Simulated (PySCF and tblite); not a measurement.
3 regioisomers of C₅H₄ClNO:

```tsv
isomer	SMILES
A	[O-:1][n+:2]1[cH:3][cH:4][cH:5][cH:6][c:7]1[Cl:8]
B	[O-:1][n+:2]1[cH:3][cH:4][cH:5][c:6]([Cl:7])[cH:8]1
C	[O-:1][n+:2]1[cH:3][cH:4][c:5]([Cl:6])[cH:7][cH:8]1
```

Protocol: conformer search, at most 6 conformers an isomer, GFN2-xTB geometries, energies PBE0/pcSseg-1 (D3(BJ) added where defined), GIAO shieldings PBE0/pcSseg-1, weights at 298.15 K with GFN2-xTB thermal terms. Programs: PySCF with density fitting and tblite.

**Question.** What shifts does each isomer give (ppm)?

**Answer.** 
A: ¹H (against TMS): 8.47 (H3, 1H), 7.60 (H6, 1H), 7.26 (H4, 1H), 6.96 (H5, 1H). ¹³C (against TMS): 154.0 (C7), 145.2 (C3), 133.3 (C6), 130.0 (C4), 124.4 (C5). ¹⁵N (against NH3): 332.0 (N2).

B: ¹H (against TMS): 8.30 (H8, 1H), 8.12 (H3, 1H), 7.28 (H4, 1H), 6.92 (H5, 1H). ¹³C (against TMS): 146.5 (C6), 145.0 (C8), 142.6 (C3), 132.0 (C4), 125.7 (C5). ¹⁵N (against NH3): 340.8 (N2).

C: ¹H (against TMS): 8.22 (H3/H8, 2H), 7.27 (H4/H7, 2H). ¹³C (against TMS): 144.9 (C3/C8), 135.8 (C5), 133.6 (C4/C7). ¹⁵N (against NH3): 335.5 (N2).

Unscaled ¹⁵N shifts at such levels can be off by tens of ppm; differences between conformers or isomers are more reliable. Shifts are unscaled: against experiment ¹³C can be off by 15 ppm or more and ¹H by 0.8 ppm.


¹⁵N shifts are against a computed isolated NH3 molecule, about 20 ppm from the liquid.

Run time: the calculation behind this (12 atoms in its input) needed 3.3 min of wall time on one thread of Intel Xeon at 2.5 GHz, with a peak memory of 0.78 GiB. The host was shared with other jobs, which can slow a run.
